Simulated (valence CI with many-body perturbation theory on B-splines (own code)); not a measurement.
E1 line list for Th⁷⁷⁺

Computed by configuration interaction combined with many-body perturbation theory (CI+MBPT): three valence electrons over a frozen Dirac-Fock core [Ne], a basis of 11 s, 11 p, 10 d, 8 f, 5 g, 2 h functions for each j, with the one-electron correlation potential Σ1 (screened to all orders), the two-electron term Σ2, the three-electron term Σ3, Breit, model QED; selected single and double excitations, second order for the rest, scaled by the run's own slope (own B-spline code, finite nucleus).

No measured spectrum was set against this ion. As an estimate, large intervals hold to a few tenths of a per cent, small ones and those within an open d or f shell to about a per cent.

Lines 151 to 200 of 579 in falling wavelength, among levels below 5364.3 eV, chosen from the strongest by gf and those to the six lowest levels. Wavelengths and rates use the calculated energies. Electric multipoles are in the length gauge, E1 and E2 with the static RPA response of the core. Weak lines are less certain than strong ones. Lines between different terms over intervals too small for the method are left out, as are lines whose strength nearly cancels. The highest levels of a list are the least certain.

Levels are named by their leading jj configuration (3d3/2^4 stands for four electrons in 3d with j = 3/2), which in mixed levels can hold well under half, so a name can repeat and another be missing. Letters in brackets count levels of one name in rising energy.

```csv
λ vac (Å),Upper,Lower,A (s⁻¹),S (a.u.)
25.28,(3p1/2 3d3/2 3d5/2) J=5/2 [a],(3p1/2 3p3/2 3d3/2) J=5/2 [a],2.72e+11,1.30e-02
25.28,(3p3/2^2 3d5/2) J=5/2 [b],(3p3/2^3) J=3/2,1.48e+12,7.07e-02
25.28,(3p3/2 3d3/2 3d5/2) J=3/2 [b],(3p3/2^2 3d3/2) J=1/2,6.78e+11,2.16e-02
25.27,(3d3/2 3d5/2^2) J=3/2 [a],(3p3/2 3d3/2 3d5/2) J=3/2 [a],5.99e+11,1.91e-02
25.23,(3s^2 3d5/2) J=5/2,(3s^2 3p3/2) J=3/2,7.80e+11,3.71e-02
25.22,(3s 3d5/2^2) J=5/2,(3s 3p3/2 3d5/2) J=3/2 [a],2.01e+11,9.55e-03
25.21,(3p1/2 3p3/2 3d5/2) J=3/2 [b],(3s 3p3/2 3d3/2) J=1/2 [a],3.14e+11,9.94e-03
25.21,(3d3/2 3d5/2^2) J=7/2 [a],(3p3/2 3d3/2 3d5/2) J=7/2 [a],4.18e+11,2.65e-02
25.20,(3d3/2 3d5/2^2) J=3/2 [b],(3p3/2 3d3/2 3d5/2) J=5/2 [d],8.82e+11,2.79e-02
25.20,(3s 3p1/2 3d5/2) J=7/2,(3s 3p1/2 3p3/2) J=5/2,5.85e+11,3.69e-02
25.19,(3s 3d3/2 3d5/2) J=5/2 [a],(3s 3p3/2 3d3/2) J=3/2 [a],6.15e+11,2.91e-02
25.17,(3p1/2 3p3/2 3d5/2) J=5/2 [b],(3p1/2 3p3/2^2) J=3/2,1.08e+12,5.12e-02
25.13,(3p1/2 3d3/2 3d5/2) J=7/2 [b],(3p1/2 3p3/2 3d3/2) J=5/2 [b],6.13e+11,3.84e-02
25.13,(3p3/2 3d5/2^2) J=3/2 [b],(3p3/2^2 3d5/2) J=3/2,1.46e+12,4.57e-02
25.10,(3s 3p3/2 3d5/2) J=7/2 [a],(3s 3p3/2^2) J=5/2,8.50e+11,5.31e-02
25.10,(3d3/2 3d5/2^2) J=11/2,(3p3/2 3d3/2 3d5/2) J=11/2,3.23e+11,3.03e-02
25.06,(3d3/2 3d5/2^2) J=1/2,(3p3/2 3d3/2 3d5/2) J=1/2 [a],5.82e+11,9.04e-03
25.05,(3d3/2 3d5/2^2) J=1/2,(3p3/2 3d3/2 3d5/2) J=3/2 [a],5.09e+11,7.90e-03
25.03,(3p1/2 3d3/2 3d5/2) J=3/2 [b],(3p1/2 3p3/2 3d3/2) J=1/2 [b],4.12e+11,1.27e-02
25.01,(3d3/2 3d5/2^2) J=5/2 [a],(3p3/2 3d3/2 3d5/2) J=5/2 [a],2.59e+11,1.20e-02
24.99,(3s 3p1/2 3d5/2) J=5/2 [a],(3s 3p1/2 3p3/2) J=3/2 [a],7.14e+11,3.30e-02
24.98,(3s 3p3/2 3d5/2) J=3/2 [b],(3s 3p3/2^2) J=1/2,6.22e+11,1.91e-02
24.96,(3s 3d3/2 3d5/2) J=3/2 [a],(3s 3p3/2 3d3/2) J=1/2 [b],3.67e+11,1.13e-02
24.95,(3p3/2 3d3/2 3d5/2) J=5/2 [c],(3p3/2^2 3d3/2) J=3/2 [a],4.86e+11,2.24e-02
24.92,(3s 3d5/2^2) J=5/2,(3s 3p3/2 3d5/2) J=7/2 [a],1.79e+11,8.18e-03
24.89,(3p1/2 3p3/2 3d5/2) J=7/2 [b],(3p1/2 3p3/2^2) J=5/2,8.75e+11,5.33e-02
24.88,(3p1/2 3d5/2^2) J=1/2,(3p1/2 3p3/2 3d5/2) J=3/2 [b],1.04e+12,1.58e-02
24.87,(3d3/2 3d5/2^2) J=3/2 [b],(3p3/2 3d3/2 3d5/2) J=3/2 [c],2.73e+11,8.29e-03
24.82,(3d3/2 3d5/2^2) J=7/2 [b],(3p3/2 3d3/2 3d5/2) J=7/2 [b],5.99e+11,3.62e-02
24.77,(3p1/2 3d5/2^2) J=9/2,(3p1/2 3p3/2 3d5/2) J=9/2,2.95e+11,2.21e-02
24.76,(3p1/2 3d5/2^2) J=7/2,(3p1/2 3p3/2 3d5/2) J=7/2 [a],3.08e+11,1.85e-02
24.72,(3p1/2 3d5/2^2) J=3/2,(3p1/2 3p3/2 3d5/2) J=3/2 [a],7.43e+11,2.22e-02
24.72,(3p1/2 3d5/2^2) J=5/2,(3p1/2 3p3/2 3d5/2) J=5/2 [a],7.48e+11,3.34e-02
24.70,(3p3/2 3d3/2 3d5/2) J=3/2 [b],(3p3/2^2 3d3/2) J=3/2 [a],4.55e+11,1.35e-02
24.67,(3p3/2 3d3/2 3d5/2) J=3/2 [c],(3p3/2^2 3d3/2) J=1/2,2.46e+11,7.29e-03
24.64,(3s 3d5/2^2) J=1/2,(3s 3p3/2 3d5/2) J=1/2,5.26e+11,7.76e-03
24.56,(3d3/2 3d5/2^2) J=9/2,(3p3/2 3d3/2 3d5/2) J=9/2 [a],3.72e+11,2.72e-02
24.56,(3s 3p1/2 3d5/2) J=5/2 [b],(3s 3p1/2 3p3/2) J=5/2,1.57e+11,6.89e-03
24.49,(3d5/2^3) J=9/2,(3p3/2 3d5/2^2) J=11/2,1.05e+11,7.60e-03
24.44,(3s 3d3/2 3d5/2) J=9/2,(3s 3p3/2 3d3/2) J=7/2,7.76e+11,5.60e-02
24.44,(3s 3d5/2^2) J=5/2,(3s 3p3/2 3d5/2) J=5/2 [a],9.91e+11,4.28e-02
24.38,(3d3/2 3d5/2^2) J=5/2 [b],(3p3/2 3d3/2 3d5/2) J=5/2 [b],3.38e+11,1.45e-02
24.34,(3s 3p1/2 3d5/2) J=3/2,(3s 3p1/2 3p3/2) J=5/2,2.65e+10,7.56e-04
24.33,(3s 3d5/2^2) J=3/2,(3s 3p3/2 3d5/2) J=3/2 [a],5.65e+11,1.61e-02
24.19,(3d5/2^3) J=3/2,(3p3/2 3d5/2^2) J=5/2 [a],6.58e+11,1.84e-02
24.04,(3s 3d3/2 3d5/2) J=7/2 [b],(3s 3p3/2 3d3/2) J=7/2,1.40e+11,7.68e-03
24.03,(3s 3d5/2^2) J=9/2,(3s 3p3/2 3d5/2) J=9/2,4.42e+11,3.03e-02
23.82,(3s 3p3/2 3d5/2) J=7/2 [b],(3s 3p3/2^2) J=5/2,4.50e+11,2.40e-02
23.72,(3p3/2 3d5/2^2) J=7/2 [b],(3p3/2^2 3d5/2) J=7/2,5.57e+11,2.94e-02
23.65,(3d5/2^3) J=5/2,(3p3/2 3d5/2^2) J=7/2 [a],2.70e+11,1.06e-02
```

A run of the calculation behind this needed 54 s (wall time) on one thread of Arm Neoverse V2. The host was shared with other jobs, which can slow a run.
